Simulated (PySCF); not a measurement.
Cartesian coordinates in Å; atom numbers follow the order of the lines, from 1:
```xyz
17

C    -3.167    0.123    0.402
O    -2.271   -0.258   -0.606
Si   -0.832    0.497   -0.924
O     0.215    0.355    0.372
C     0.806   -0.853    0.772
O     1.918   -1.164    0.016
Ge    3.182    0.093   -0.217
H    -2.743   -0.036    1.410
H    -3.455    1.187    0.319
H    -4.080   -0.485    0.314
H    -1.016    1.965   -1.083
H    -0.303   -0.171   -2.138
H     0.094   -1.694    0.672
H     1.062   -0.730    1.843
H     2.746    1.090   -1.303
H     4.406   -0.712   -0.672
H     3.419    0.801    1.130
```

Geometry: PBE0-D3(BJ)/def2-SVP; GIAO absolute shieldings from PySCF, gas phase, non-relativistic, averaged over equivalent atoms.

At B3LYP/pcSseg-1 (200 basis functions, 34 s wall time on 1 thread of an Arm Neoverse V1, shared host):
| atoms | σ (ppm) |
| --- | --- |
| C5 | 87.4 |
| C1 | 125.4 |
| O4 | 219.9 |
| O6 | 260.9 |
| O2 | 297.7 |
| Si3 | 373.0 |
| Ge7 | 1390.4 |
| H13/H14 | 26.12 |
| H15/H16/H17 | 26.50 |
| H11/H12 | 26.78 |
| H8/H9/H10 | 27.68 |

Q: What do these become at PBE0/pcSseg-1?

A: 
```
      atoms  σ at PBE0/pcSseg-1  change
         C5                94.2    +6.8
         C1               131.3    +5.9
         O4               225.6    +5.7
         O6               269.8    +8.9
         O2               303.2    +5.5
        Si3               380.1    +7.1
        Ge7              1416.5   +26.1
    H13/H14               26.07   -0.05
H15/H16/H17               26.36   -0.14
    H11/H12               26.58   -0.20
  H8/H9/H10               27.60   -0.08
```

The largest change is at Ge7 (germanium bonded to O, 3 H). Cost: 200 basis functions, 48 s wall time on 1 thread of an Arm Neoverse V1, shared host.

Relativistic effects, spin–orbit coupling among them, are left out; they matter for Ge and for the light atoms bonded to it.
